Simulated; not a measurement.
`C[C](=O)[GaH2]` + H₂ → `O=[CH][GaH2]` + CH₄ at 500 K and 1 bar (hydrogenolysis of a C–C bond).

Computed with an electronic-structure code on PBE0-D4/def2-TZVP structures; ΔE is electronic, products minus reactants. CBS: MP2 limit from def2 TZ/QZ plus the TZ coupled-cluster correction, frozen cores. This one scheme is used for every species. For Ga outer-core shells are correlated without core-valence functions, which leaves a few kJ/mol of doubt a bond. Scalar relativity is left out up to krypton.

```csv
species,CCSD(T)/CBS energy (Eh),H − E (kJ/mol),S (J/(mol·K))
`C[C](=O)[GaH2]`,-2078.18620,195.6,391.5
H₂,-1.17544,41.0,145.5
`O=[CH][GaH2]`,-2038.90941,111.2,342.1
CH₄,-40.46206,135.6,206.8
```

H − E and S are ideal-gas, rigid-rotor, harmonic terms from PBE0-D4/def2-TZVP. For small species the MP2-based limit differs from directly extrapolated CCSD(T) by up to some mEh (0.8 for H₂); such offsets cancel only in part. 1 Eh = 2625.50 kJ/mol, R = 8.31446 J/(mol·K).

**Question.** By hand: ΔE, ΔH, ΔS and ΔG.

**Answer.** ΔE = (-2038.90941) + (-40.46206) − (-2078.18620) − (-1.17544) = -0.00983 Eh = -25.8 kJ/mol. Δ(H − E) = 111.2 + 135.6 − 195.6 − 41.0 = 10.2, so ΔH = -15.6 kJ/mol. ΔS = 342.1 + 206.8 − 391.5 − 145.5 = 11.9 J/(mol·K). ΔG = -15.6 − 500 × (11.9)/1000 = -21.6 kJ/mol.

**Question.** By hand: the equilibrium constant, and the temperature at which ΔG would vanish if ΔH and ΔS stayed fixed.

**Answer.** log₁₀ K = −ΔG/(RT ln 10) = 2.3. ΔH and −TΔS have one sign here, so there is no such temperature.

TΔS isn't small against ΔH here. A doubt of 5 kJ/mol in ΔE shifts log₁₀ K by 0.5 here. These are equilibria of isolated gas molecules and say nothing of rates. Largest T1 diagnostic: 0.017 (customary marks: 0.02 for closed shells, 0.045 for open ones).

Wall-clock times of runs on species here (2 to 9 atoms): PBE0-D4/def2-TZVP relaxation (4 runs), 0.15 s to 1.7 min each; PBE0-D4/def2-TZVP vibrational analysis (4 runs), 0.15 s to 2.6 min each. They ran on 2 threads of Arm Neoverse V1 or Arm Neoverse V2 (where recorded). Some hosts were shared, and the program was a development build.
